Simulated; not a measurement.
Sc V, 17 electrons, occupied as [Ne] 3s2 3p5.

Calculated with a radial shooting solver on a logarithmic mesh with Libxc functionals: non-relativistic Kohn-Sham, PBE, spin-unpolarised, spherical densities, point nucleus.

Energy parts (hartree):
total: -756.03267
kinetic: 755.40181
electron-nucleus: -1756.23397
Hartree: 281.92729
exchange-correlation: -37.12780

Orbitals (lengths in bohr, moments of r in powers of bohr; r(max) is where P^2 peaks; r(90%) holds 90 % of the orbital's charge):
| orbital | occ. | eigenvalue (hartree) | <1/r> | r(max) | r(90%) |
|---|---|---|---|---|---|
| 1s | 2 | -162.7154 | 20.53 | 0.04836 | 0.131 |
| 2s | 2 | -19.32414 | 4.254 | 0.2858 | 0.537 |
| 2p | 6 | -16.32129 | 4.186 | 0.2331 | 0.507 |
| 3s | 2 | -3.85735 | 1.350 | 0.9156 | 1.54 |
| 3p | 5 | -3.06229 | 1.249 | 0.9410 | 1.65 |

The highest occupied level is 3p at -83.329 eV. For comparison, the ionisation energy in NIST's Atomic Spectra Database is 91.95 eV (semi-empirical). In exact Kohn-Sham theory the highest level is minus the ionisation energy, but local and semilocal functionals leave it too shallow, through self-interaction and a potential that decays too fast; potentials with the right tail come closer. The density falls to 0.001 e/bohr^3 at r = 2.59 bohr.

Beside tabulated values, note that spin-unpolarised runs miss the spin-polarisation part of the exchange energy of open shells.

Run time: the run behind this needed 0.07 s of wall time on one thread (processor not recorded).
